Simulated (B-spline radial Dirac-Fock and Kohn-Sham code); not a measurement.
# At⁻: N5-O23O23 lines in intermediate coupling

System: astatine as At⁻ in the configuration [Xe] 4f14 5d10 6s2 6p6.

Calculated with a radial B-spline solver, using ΔSCF Dirac-Fock with Breit, self-energy and vacuum polarisation, finite nucleus, configuration average. The two-hole levels come from diagonalising the Coulomb interaction among the jj configurations; intensities are independent-particle Coulomb rates. Kinetic energies are from the vacuum level. Electron correlation is not included.

| kinetic energy (eV) | J | leading jj holes (weight) | leading LS term (weight) | intensity (%) |
| --- | --- | --- | --- | --- |
| 192.7 | 0 | O2O2 (0.99) | ³P0 (0.60) | 4.7 |
| 223.9 | 2 | O2O3 (1.00) | ¹D2 (0.71) | 74.0 |
| 226.3 | 1 | O2O3 (1.00) | ³P1 (1.00) | 0.9 |
| 251.1 | 0 | O3O3 (0.99) | ¹S0 (0.60) | 0.1 |
| 255.5 | 2 | O3O3 (1.00) | ³P2 (0.71) | 20.2 |

The strongest line, by its leading LS label ¹D2, lies at 223.9 eV. The mean weight of the leading component is 1.00 in jj and 0.73 in LS coupling, so jj labels describe these levels better.
